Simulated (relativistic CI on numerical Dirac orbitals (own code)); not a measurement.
Rf⁶⁶⁺: computed level list

Computed by Dirac-Coulomb-Breit CI, separate exchange-only KLI orbitals for each configuration, model QED, unscaled Slater integrals (own radial code, finite nucleus).

CI space (outside the closed core [Ar] 3d10): 4s2.4p6.4d2, 4s2.4p6.4d.4f, 4s2.4p5.4d3, 4s2.4p5.4d2.4f, 4s.4p6.4d3, 4s.4p6.4d2.4f, 4s2.4p6.4f.5s, 4s2.4p6.4d.5s, 4s2.4p6.4d.5p, 4s2.4p6.4f2, 4s2.4p5.4f3, 4s.4p6.4f3, 4s2.4p6.4f.5p, 4s2.4p5.4f2.5p, 4s.4p6.4f2.5p. Double excitations out of closed p, d and f shells are left out; levels of such configurations are missing from the list, as are those of other unlisted configurations, and high levels can miss mixing partners.

The lowest level is 4s2.4p6.4d2 3F_2, with 70 % of that term; Hund's rules for 4s2.4p6.4d2 give 3F with J = 2, in agreement.

| No. | Configuration | Term | J | E (eV) | % | Lifetime (s) |
| --- | --- | --- | --- | --- | --- | --- |
| 1 | 4s2.4p6.4d2 | 3F | 2 | 0.000 | 70 |  |
| 2 | 4s2.4p6.4d2 | 3P | 0 | 15.316 | 65 | 8.30e-02 |
| 3 | 4s2.4p6.4d2 | 3F | 3 | 109.383 | 100 | 8.23e-08 |
| 4 | 4s2.4p6.4d2 | 3P | 2 | 115.858 | 50 | 1.79e-07 |
| 5 | 4s2.4p6.4d2 | 3P | 1 | 118.528 | 100 | 1.35e-07 |
| 6 | 4s2.4p6.4d2 | 1G | 4 | 118.621 | 76 | 6.13e-05 |
| 7 | 4s2.4p6.4d2 | 3F | 4 | 223.971 | 76 | 6.37e-08 |
| 8 | 4s2.4p6.4d2 | 1D | 2 | 229.476 | 48 | 6.18e-08 |
| 9 | 4s2.4p6.4d2 | 1S | 0 | 245.131 | 65 | 5.00e-08 |
| 10 | 4p5.4d3(2D) | 3D° | 2 | 277.234 | 28 | 3.47e-11 |
| 11 | 4p5.4d3(2D) | 3P° | 1 | 282.231 | 24 | 2.04e-11 |
| 12 | 4p5.4d3(2D) | 3P° | 0 | 283.170 | 51 | 1.15e-08 |
| 13 | 4p5.4d3(2D) | 3F° | 3 | 285.107 | 26 | 7.15e-11 |
| 14 | 4p5.4d3(4F) | 5F° | 3 | 379.055 | 37 | 5.24e-11 |
| 15 | 4p5.4d3(4P) | 5S° | 2 | 383.445 | 24 | 4.89e-11 |
| 16 | 4p5.4d3(4F) | 5G° | 4 | 383.753 | 31 | 9.50e-11 |
| 17 | 4p5.4d3(4F) | 5D° | 2 | 387.820 | 38 | 2.05e-11 |
| 18 | 4p5.4d3(4F) | 5D° | 1 | 388.163 | 40 | 3.44e-11 |
| 19 | 4p5.4d3(2F) | 3G° | 5 | 389.811 | 34 | 4.54e-11 |
| 20 | 4p5.4d3(4F) | 5D° | 0 | 390.045 | 41 | 3.43e-11 |
| 21 | 4p5.4d3(2G) | 3H° | 6 | 390.400 | 42 | 7.20e-03 |
| 22 | 4p5.4d3(2G) | 3F° | 4 | 390.438 | 28 | 5.09e-11 |
| 23 | 4p5.4d3(4F) | 3G° | 3 | 390.503 | 43 | 3.80e-11 |
| 24 | 4p5.4d3(4F) | 3G° | 4 | 395.943 | 34 | 9.33e-11 |
| 25 | 4p5.4d3(4P) | 3D° | 2 | 396.979 | 33 | 4.27e-11 |
| 26 | 4p5.4d3(2P) | 3S° | 1 | 397.141 | 32 | 1.97e-11 |
| 27 | 4p5.4d3(4F) | 3G° | 3 | 398.631 | 27 | 2.63e-11 |
| 28 | 4p5.4d3(2G) | 1H° | 5 | 402.649 | 32 | 1.05e-10 |
| 29 | 4p5.4d3(2H) | 3G° | 3 | 405.905 | 41 | 1.59e-12 |
| 30 | 4p5.4d3(2D) | 3F° | 4 | 408.979 | 43 | 1.41e-10 |

Energies count from the lowest computed level; ° marks odd parity; lifetimes are radiative, by E1, M1, E2, M2, E3 decay to levels of this space only. Percentages are summed over parent terms; the parents shown are those of the largest component, closed shells are left out there.

The mean weight of the leading LS term, summed over parents, in these 30 levels is 46 %, and that of the leading jj configuration (from the same eigenvectors) 98 %, so jj coupling describes them better and the LS labels are nominal.

At this charge energies of transitions that change n are usually good to better than 1 %, and those within a shell (Δn = 0) to a few per cent.

LS names give the leading component of a level, which can be under half, so a name can repeat, a term be missing and a line seem to break the LS rules.

Cost: the run behind this took 1.1 s (wall time) on one thread of Arm Neoverse V2. The host was shared with other jobs.
